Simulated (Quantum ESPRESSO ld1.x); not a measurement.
All-electron atom: Np II in [Rn] 5f4 7s1 7p1 (not the ground configuration).

Method: Dirac Kohn-Sham, relativistic LDA (MacDonald-Vosko exchange, VWN5 correlation), spin-unpolarised, spherical densities, point nucleus; open shells are shared between the two j in proportion to 2j + 1; computed with ld1.x of Quantum ESPRESSO 7.5.

Energy parts (eV):
| part | energy |
|---|---|
| total | -783529 |
| kinetic | 962799 |
| electron-nucleus | -2026528 |
| Hartree | 291145 |
| exchange-correlation | -10946 |

Orbitals (lengths in bohr, moments of r in powers of bohr; r(max) is where P^2 peaks):
orbital,occ.,eigenvalue (eV),r(max),<r^2>,<r^4>,<1/r>
1s1/2,2,-118007,0.0080,0.0002559,1.878e-07,124.8
2s1/2,2,-22157.4,0.048,0.003763,0.00002534,31.60
2p1/2,2,-21374.7,0.035,0.002590,0.00001448,31.45
2p3/2,4,-17397.0,0.043,0.003752,0.00002766,23.00
3s1/2,2,-5624.60,0.136,0.02433,0.0008993,11.49
3p1/2,2,-5269.43,0.125,0.02183,0.0007614,11.37
3p3/2,4,-4348.96,0.142,0.02792,0.001220,9.132
3d3/2,4,-3790.93,0.110,0.02089,0.0007680,9.044
3d5/2,6,-3604.15,0.115,0.02251,0.0008789,8.595
4s1/2,2,-1449.34,0.300,0.1125,0.01815,4.928
4p1/2,2,-1288.83,0.297,0.1121,0.01843,4.813
4p3/2,4,-1047.08,0.333,0.1394,0.02832,4.038
4d3/2,4,-792.351,0.320,0.1381,0.02942,3.864
4d5/2,6,-747.793,0.327,0.1468,0.03312,3.706
4f5/2,6,-411.146,0.279,0.1393,0.03453,3.447
4f7/2,8,-399.370,0.283,0.1435,0.03657,3.388
5s1/2,2,-331.730,0.621,0.4793,0.3222,2.199
5p1/2,2,-268.744,0.641,0.5196,0.3855,2.086
5p3/2,4,-210.319,0.711,0.6474,0.5992,1.796
5d3/2,4,-118.253,0.764,0.8154,1.004,1.575
5d5/2,6,-109.520,0.789,0.8704,1.146,1.515
5f5/2,1.71429,-13.8144,1.01,2.262,11.10,0.9850
5f7/2,2.28571,-12.8237,1.03,2.404,12.75,0.9586
6s1/2,2,-58.5535,1.32,2.312,7.657,0.9284
6p1/2,2,-40.1402,1.44,2.888,12.32,0.8235
6p3/2,4,-30.4322,1.63,3.790,21.41,0.7034
7s1/2,1,-11.0737,3.20,14.28,296.2,0.3531
7p1/2,0.333333,-7.4475,3.82,20.77,633.1,0.2903
7p3/2,0.666667,-6.2937,4.34,26.24,997.1,0.2565

The highest occupied level is 7p3/2 at -6.294 eV. The density falls to 0.001 e/bohr^3 at r = 5.20 bohr. Summed over all electrons, <r^2> = 91.57 bohr^2, which gives a Langevin (diamagnetic) susceptibility term of -72.5 x 10^-6 cm^3/mol.

The calculation behind this took 2 s (wall time) on one thread (processor not recorded).
